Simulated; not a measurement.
C₂H₆AlClO (`[AlH2][O]CCCl`). Charge 0, multiplicity 1.

Z-matrix (Å, degrees):
```
C
O 1 1.397
C 1 1.514 2 108.9
H 1 1.096 2 109.8 3 119.3
H 1 1.098 2 112.3 3 -121.2
Al 2 1.692 1 133.6 3 123.4
Cl 3 1.779 1 110.2 2 177.9
H 3 1.089 1 110.7 2 58.7
H 3 1.090 1 111.1 2 -63.0
H 6 1.583 2 118.2 1 -0.7
H 6 1.575 2 115.9 1 179.6
```

(1) What are the harmonic wavenumbers in cm⁻¹ at PBE0-D4/def2-TZVP (finite differences of forces, unscaled)? (Estimate.)

(2) Is this a minimum?

(3) Give the ideal-gas thermochemistry at 298.15 K and 1 bar (rigid rotor, harmonic oscillator; point group C1, symmetry number 1).

(4) And at 400, 500, 600, 800 and 1000 K?

## Answers

(1) Computed: 46, 79, 137, 195, 264, 348, 551, 610, 721, 781, 792, 816, 1060, 1080, 1187, 1222, 1275, 1315, 1408, 1482, 1511, 1935, 1969, 3014, 3064, 3097, 3162.

(2) Yes, all 27 modes are real.

(3) Zero-point energy 198.1 kJ/mol; H(298) − E = 219.9 kJ/mol; entropy 361.1 J/(mol·K), of which translation 167.3, rotation 114.6, vibration 79.2; G(298) − E = 112.2 kJ/mol. Modes under 100 cm⁻¹ are hindered rotations or soft bends, so the harmonic entropy is rough.

(4) 
```
T (K)  H − E (kJ/mol)  S (J/mol/K)  G − E (kJ/mol)
  400           231.8        395.5            73.6
  500           245.6        426.2            32.5
  600           261.1        454.3           -11.5
  800           296.0        504.4          -107.5
 1000           334.8        547.7          -212.8
```

Wall times of runs on this molecule (11 atoms): PBE0-D4/def2-TZVP relaxation, 54 s; PBE0-D4/def2-TZVP vibrational analysis, 3.1 min. They ran on 4 threads of Arm Neoverse V1. The hosts were shared with other jobs. The program was a development build.
